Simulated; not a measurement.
Species: Ir III. Configuration: [Xe] 4f14 5d5 5f2 (not the ground configuration). Calculated with a radial shooting solver on a logarithmic mesh with Libxc functionals: non-relativistic Kohn-Sham, LDA (Slater exchange, Perdew-Wang correlation), spin-polarised, spherical densities, point nucleus; open shells are filled with parallel spins first (spin-orbit coupling, left out, can overturn this in heavy ions); relativity is left out, which matters for an element this heavy.

Unscreened Slater integrals over Kohn-Sham orbitals (hartree). They are taken over the spin-up orbitals. Empty in this configuration: 6s.

F0(5f,5f): 0.22372
F2(5f,5f): 0.11279
F4(5f,5f): 0.072438
F6(5f,5f): 0.052636
F0(5f,5d): 0.29046
F2(5f,5d): 0.081337
F4(5f,5d): 0.040866
G1(5f,5d): 0.064006
G3(5f,5d): 0.038032
G5(5f,5d): 0.026506
F0(5f,5p): 0.29497
F2(5f,5p): 0.060180
G2(5f,5p): 0.023944
G4(5f,5p): 0.015981
F0(5f,4f): 0.30096
F2(5f,4f): 0.019155
F4(5f,4f): 0.0056134
F6(5f,4f): 0.0031908
G0(5f,4f): 0.0042277
G2(5f,4f): 0.0044293
G4(5f,4f): 0.0032428
G6(5f,4f): 0.0024619
F0(5f,6s): 0.26698
G3(5f,6s): 0.083949
F0(5d,5d): 0.60962
F2(5d,5d): 0.32127
F4(5d,5d): 0.21454
F0(5d,5p): 0.67640
F2(5d,5p): 0.34627
G1(5d,5p): 0.42760
G3(5d,5p): 0.26592
F0(5d,4f): 0.78294
F2(5d,4f): 0.18570
F4(5d,4f): 0.086951
G1(5d,4f): 0.060443
G3(5d,4f): 0.057535
G5(5d,4f): 0.046178
F0(5d,6s): 0.41807
G2(5d,6s): 0.075638
F0(5p,5p): 0.77570
F2(5p,5p): 0.41988
F0(5p,4f): 0.96056
F2(5p,4f): 0.28609
G2(5p,4f): 0.10337
G4(5p,4f): 0.088667
F0(5p,6s): 0.43447
G1(5p,6s): 0.033280
F0(4f,4f): 1.7559
F2(4f,4f): 0.86899
F4(4f,4f): 0.55262
F6(4f,4f): 0.39976
F0(4f,6s): 0.46577
G3(4f,6s): 0.014100
F0(6s,6s): 0.35319

Derived for the open shells (J is the average intra-shell exchange parameter used in DFT+U). 5d: Racah B = F2/49 - 5 F4/441 = 0.004124 hartree, C = 35 F4/441 = 0.01703 hartree, C/B = 4.13, F4/F2 = 0.668, J = (F2 + F4)/14 = 0.03827 hartree. 5f: F4/F2 = 0.642, F6/F2 = 0.467, J = (286 F2 + 195 F4 + 250 F6)/6435 = 0.009253 hartree.

Timing: the run behind this took 0.31 s (wall time) on one thread (processor not recorded).
